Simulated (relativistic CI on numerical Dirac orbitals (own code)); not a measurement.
# Radial parameters of Ra59+

Method of calculation: Dirac-Coulomb-Breit CI, KLI orbitals optimised for each configuration, model QED, unscaled Slater integrals (own radial code, finite nucleus).

Slater integrals F^k, G^k are unscaled and averaged over j, outside the closed core [Ar]; ζ comes from projecting the Hamiltonian with its Breit term on Σ l·s of the shell.

- 3d¹⁰4p: ζ(4p) = 1.366e+06 cm⁻¹; <r>(4p) = 0.3125, <r^2>(4p) = 0.111 (bohr units).
- 3d¹⁰4d: ζ(4d) = 170180 cm⁻¹; <r>(4d) = 0.3082, <r^2>(4d) = 0.1088 (bohr units).
- 3d¹⁰4f: ζ(4f) = 35189 cm⁻¹; <r>(4f) = 0.2796, <r^2>(4f) = 0.08764 (bohr units).

Averages of the first 10 configurations, taken without configuration mixing, which lowers the lowest level and can move excited configurations by several eV; other configurations of the list can lie among them:

| Configuration | Parity | States | Average energy above the lowest level (eV) |
| --- | --- | --- | --- |
| 3d¹⁰4s | even | 2 | 0.1 |
| 3d¹⁰4p | odd | 6 | 304.3 |
| 3d¹⁰4d | even | 10 | 618.8 |
| 3d¹⁰4f | odd | 14 | 857.3 |
| 3d¹⁰5s | even | 2 | 1605.1 |
| 3d¹⁰5p | odd | 6 | 1751.6 |
| 3d¹⁰5d | even | 10 | 1902.8 |
| 3d¹⁰5f | odd | 14 | 2011.4 |
| 3d¹⁰5g | even | 18 | 2067.7 |
| 3d⁹4p² | even | 150 | 3079.4 |

Run time: the run behind this took 0.88 s (wall time) on one thread (processor not recorded).
